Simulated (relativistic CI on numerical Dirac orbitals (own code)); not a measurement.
# Th⁵⁴⁺: sensitivity of the levels to the model

Base calculation: Dirac-Coulomb-Breit CI, KLI orbitals optimised for each configuration, QED by a radiative potential, unscaled Slater integrals.

Configurations in the expansion (outside the closed core [Ar] 3d10): 4s2 4p6, 4s2 4p5 4d, 4s2 4p5 4f, 4s 4p6 4d, 4s 4p6 4f, 4p6 4d 4f, 4s2 4p5 5s, 4p6 4d2, 4p5 4d3, 4p5 4d2 4f, 4p5 4d2 5s, 4p6 4f2, 4p5 4d 4f2, 4p5 4f3, 4p5 4f2 5s. Double excitations out of closed p, d and f shells are left out; levels of such configurations are missing from the list, as are those of other unlisted configurations, and high levels can miss mixing partners.

The lowest level and the first level of each name with at least 55 % of one term (blank where a level has no safe partner in the second run):

```tsv
Level	Base (eV)	Shift (eV)
4s2 4p6 1S_0	0.000	0.000
4s2 4p5 4d 3P°_0	206.217	-12.943
4s2 4p5 4d 3P°_1	213.684	-20.410
4s2 4p5 4d 3F°_3	216.350	-18.175
4s2 4p5 4d 3F°_4	266.153	-67.978
4s2 4p5 4d 3D°_3	276.776	-68.096
4s2 4p5 4d 3F°_2	480.384	
4s2 4p5 4f 3D_1	519.202	-64.777
4s2 4p5 4f 3D_2	527.062	-72.637
4s2 4p5 4f 3G_4	528.606	-73.390
4s2 4p5 4f 3G_5	541.468	-86.252
4s2 4p5 4f 3F_4	550.627	
4s2 4p5 4f 1D_2	552.084	
4s 4p6 4d 3D_1	647.582	-314.325
4s 4p6 4d 3D_2	651.030	-317.774
4s 4p6 4d 3D_3	698.946	-365.690
4s 4p6 4d 1D_2	710.140	-360.802
4s2 4p5 4f 3G_3	794.723	
4s 4p6 4f 3F°_2	959.035	-365.586
4s 4p6 4f 3F°_3	961.242	-367.794
4s 4p6 4f 3F°_4	974.731	-381.282
4s 4p6 4f 1F°_3	979.919	-380.867
```

At this charge energies of transitions that change n are usually good to better than 1 %, and those within a shell (Δn = 0) to a few per cent.

(1) One thing was changed in a second run, which moved the levels as shown. Which?
A. configuration mixing switched off
B. Breit term removed
C. QED terms removed
D. non-relativistic limit

Results:

(1) D. Non-relativistic limit. Without relativity the fine structure collapses and s electrons lose their extra binding.

LS names give the leading component of a level, which can be under half, so a name can repeat, a term be missing and a line seem to break the LS rules.

Time and hardware: of two timed runs behind this, the shorter needed 0.97 s of wall time and the longer 1.6 s, on one thread of Intel Xeon Platinum 8488C (Sapphire Rapids). The hosts were shared with other jobs.
